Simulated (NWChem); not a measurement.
Species: AlH₂OF₃; SMILES of its parts O.[F][Al]([F])[F]

```xyz
7

Al     0.1750    -0.0559    -0.1837
F      1.7906    -0.4233    -0.1562
F     -0.8991    -1.3062    -0.4367
F     -0.2661     1.4628    -0.7124
O     -0.3672     0.2512     1.6627
H     -0.7216     1.1480     1.7595
H     -1.0681    -0.3706     1.9101
```
Atoms are numbered in this order, from 1.

Computed with NWChem. Pople sets run with spherical d functions. The geometry was optimised at PBE0/def2-SVP. Atomic charges in e: unrestrained fits to the electrostatic potential beside Mulliken populations; buried atoms are poorly determined by the fit.

For level Hartree-Fock/6-31G*:

```yaml
ESP Al1: 1.47
Mulliken Al1: 1.69
Mulliken F2: -0.61
Mulliken F3: -0.62
Mulliken F4: -0.62
ESP O5: -0.75
Mulliken O5: -0.92
```

**Question.** How do the values read with level B3LYP/def2-SVP instead?

**Answer.** 
* **ESP Al1**: 1.30
* **Mulliken Al1**: 1.02
* **Mulliken F2**: -0.41
* **Mulliken F3**: -0.43
* **Mulliken F4**: -0.43
* **ESP O5**: -0.64
* **Mulliken O5**: -0.21
